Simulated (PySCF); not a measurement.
All of these have the formula C5H8OS. Computed with TDDFT PBE0/def2-SVPD, vertical, gas phase, core orbitals frozen in the response in PySCF. Geometries: GFN2-xTB; one conformer of each isolated species. Triplets are in the Tamm–Dancoff approximation.

A. `C[C@@H]1CC(=O)CS1`
B. `C[S@@](=O)[C@@H]1[C@@H]2C[C@@H]21`
C. `C#CC[S@@](=O)CC`

Lowest singlet levels (six at most, fewer where fewer were computed) with oscillator strengths:

1. 228 nm (f 0.059); 208 nm (f 0.002); 200 nm (f 0.022); 197 nm (f 0.012); 194 nm (f 0.046); 192 nm (f 0.052); T1 4.66 eV
2. 288 nm (f 0.000); 271 nm (f 0.001); 236 nm (f 0.000); 205 nm (f 0.036); 191 nm (f 0.006); 182 nm (f 0.023); T1 3.78 eV
3. 221 nm (f 0.027); 216 nm (f 0.038); 199 nm (f 0.005); 197 nm (f 0.039); 189 nm (f 0.013); 188 nm (f 0.006); T1 4.98 eV

Question: Match each spectrum to its molecule.

Answer: 1 = C, 2 = A, 3 = B.
- A: S1 at 4.30 eV, HOMO-1→LUMO (66%), HOMO→LUMO (32%); Löwdin shares by element: HOMO sulfur 69%, carbon 21% or more; LUMO carbon 53% or more, oxygen 30% (atoms not listed hold the other 17%); HOMO -6.69 and LUMO -1.00 eV.
- B: S1 at 5.60 eV, HOMO→LUMO (68%), HOMO→LUMO+1 (15%); Löwdin shares by element: HOMO oxygen 43%, sulfur 27%, carbon 15% or more (atoms not listed hold the other 16%); LUMO sulfur 36%, carbon 18% or more, hydrogen 7% or more (atoms not listed hold the other 38%); HOMO -6.40 and LUMO 0.45 eV.
- C: S1 at 5.44 eV, HOMO→LUMO (93%); Löwdin shares by element: HOMO oxygen 47%, sulfur 30%, carbon 14% or more; LUMO carbon 50% or more, sulfur 26% (atoms not listed hold the other 24%); HOMO -6.91 and LUMO -0.18 eV.

Run times: 3 timed runs behind this (TDDFT PBE0/def2-SVPD; inputs of 15 atoms) took 31 to 53 s of wall time each, on one thread of various Arm Neoverse processors. The hosts were shared with other jobs, which can slow a run.
